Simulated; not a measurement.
Ra III, 86 electrons, occupied as [Rn]. All-electron calculation, scalar-relativistic Kohn-Sham, PBE, spin-polarised, spherical densities, point nucleus. Program: a radial shooting solver on a logarithmic mesh with Libxc functionals.

X-ray form factor f0, the Fourier transform of the density (f0(0) = 86):

| sin(theta)/lambda (1/angstrom) | f0 (electrons) |
|---|---|
| 0.05 | 84.961 |
| 0.1 | 82.125 |
| 0.15 | 78.170 |
| 0.2 | 73.818 |
| 0.25 | 69.571 |
| 0.3 | 65.654 |
| 0.4 | 58.849 |
| 0.5 | 53.031 |
| 0.6 | 47.920 |
| 0.8 | 39.605 |
| 1 | 33.345 |
| 1.25 | 27.257 |
| 1.5 | 22.501 |
| 2 | 16.530 |

Timing: the run behind this took 0.28 s of wall time on one thread (processor not recorded).
